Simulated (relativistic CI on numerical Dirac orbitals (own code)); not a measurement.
## Electric-dipole lines of Bh II

Calculated at this level of theory: Dirac-Coulomb-Breit CI, orbitals from a KLI potential per configuration, model QED (radiative potential, 1s self-energy scaled to tabulated hydrogen-like ionisation energies), valence Slater integrals scaled by 0.85, P86 correlation energy added to each configuration (own radial code, finite nucleus).

Configurations in the expansion (outside the closed core [Rn] 5f14): 6d⁴7s², 6d⁵7s, 6d⁶, 6d⁴7s7p, 6d³7s²7p, 6d⁵7p, 6d⁴7s7d, 6d³7s²6f, 6d⁵7d, 6d³7s²8s, 6d⁴7s8s, 6d³7s²8p, 6d⁵6f, 6d⁵8s, 6d³7s²7d, 6d³7s²9s, 6d⁴7s8p, 6d³7s²8d, 6d³7s²9p, 6d³7s²5g, 6d⁴7s6f, 6d³7s²7f, 6d³7s²10s, 6d⁴7s9s, 6d³7s²10p, 6d⁴7p7d, 6d³7s²8f, 6d²7s²6f8s, 6d²7s²7p8s, 6d²7s²7p², 6d²7s7p³, 6d7s²7p³, 6d²7s7p²7d, 6d7s²6f7p², 6d7s²7p²8s. Double excitations out of closed p, d and f shells are left out; levels of such configurations are missing from the list, as are those of other unlisted configurations, and high levels can miss mixing partners.

```tsv
λ vac (nm)	Lower	Upper	A (s⁻¹)	gf	Branching (%)
137.70	6d⁵7s ⁷S3 [2]	6d⁵7p ⁷P°4 [288]	5.93e+08	1.52e+00	68.5
148.35	6d⁴7s² ³H4 [10]	6d⁴7s7p ³F°4 [390]	4.41e+08	1.31e+00	35.2
148.82	6d⁴7s² ⁵D3 [5]	6d⁴7s7p ³F°4 [301]	3.06e+08	9.14e-01	36.6
149.65	6d⁴7s² ⁵D3 [5]	6d⁴7s7p ³F°3 [296]	4.25e+08	9.98e-01	45.6
150.95	6d⁴7s² ³H4 [10]	6d⁴7s7p ³G°4 [373]	4.37e+08	1.34e+00	45.3
151.93	6d⁴7s² ⁵D3 [5]	6d⁴7s7p ⁵D°3 [284]	3.51e+08	8.50e-01	37.2
153.85	6d⁴7s² ⁵D4 [6]	6d⁴7s7p ³F°4 [290]	3.29e+08	1.05e+00	32.7
155.05	6d⁴7s² ⁵D4 [6]	6d³7s²7p ³H°5 [286]	8.87e+08	3.52e+00	78.7
157.51	6d⁴7s² ⁵D1 [3]	6d⁴7s7p ⁵F°1 [208]	7.80e+08	8.70e-01	61.9
157.79	6d⁴7s² ⁵D4 [6]	6d⁴7s7p ³F°4 [275]	4.15e+08	1.39e+00	52.0
158.21	6d⁴7s² ⁵D0 [1]	6d⁴7s7p ⁵F°1 [172]	7.05e+08	7.93e-01	84.5
160.72	6d⁵7s ⁷S3 [2]	6d⁴7s7p ⁵D°4 [198]	3.70e+08	1.29e+00	81.1
162.04	6d⁴7s² ⁵D0 [1]	6d⁴7s7p ⁵D°1 [159]	1.04e+09	1.23e+00	99.2
168.94	6d⁵7s ⁷S3 [2]	6d⁵7p ⁷P°3 [179]	2.37e+08	7.10e-01	56.4
171.24	6d⁵7s ⁵G6 [21]	6d⁴7s7p ⁵H°7 [372]	4.09e+08	2.70e+00	87.5
172.39	6d⁵7s ⁷S3 [2]	6d⁵7p ⁷P°3 [170]	2.94e+08	9.18e-01	67.0
178.04	6d⁵7s ⁷S3 [2]	6d⁵7p ⁷P°2 [155]	3.38e+08	8.04e-01	76.4
182.08	6d⁵7s ⁷S3 [2]	6d⁵7p ⁷P°2 [149]	3.85e+08	9.57e-01	91.3
214.16	6d⁵7s ⁷S3 [2]	6d⁴7s7p ⁷P°2 [104]	2.12e+08	7.28e-01	90.1
244.30	6d⁵7s ⁷S3 [2]	6d⁴7s7p ⁷P°4 [77]	9.31e+07	7.50e-01	96.7
```

Terms are leading LS components. Brackets give the number of a level in order of energy, since labels repeat. The list gives strong lines, with weight on those to low levels, without lines whose two gauges differ by over a factor of 2.5, among the lowest 400 of 9593 levels, so that lines to higher ones, which can be the strongest, are missing, and without lines across small gaps between configurations, and without 37 lines that miss the measured interval by over 3.5 %, start from a term whose rates miss tabulated ones by over 60 %, have gauges far apart or, lacking measured levels, span too small a gap for the errors found; lines with a level outside our table were not tested and can miss by more. Levels whose partners in the same complex of configurations lie outside the list can be far off, and so can their lines. Rates are taken at the computed energies, electric ones in the length gauge.

For a near-neutral ion this model can misplace configurations by up to about 10,000 cm⁻¹ (more where the count of f electrons changes) and terms by 10 to 25 % of their spread. Rates follow the energies as ν³ (E1, M1) or ν⁵ (E2), so they and the lifetimes can be off by large factors. The fine structure of a lone outer electron comes out too small, for d and f at times inverted, and misplaced configurations move strength between like terms.

LS names give the leading component of a level, which can be under half, so a name can repeat, a term be missing and a line seem to break the LS rules.

The calculation behind this took 30 s of wall time on one thread of Arm Neoverse N1. The host was shared with other jobs, which can slow a run.
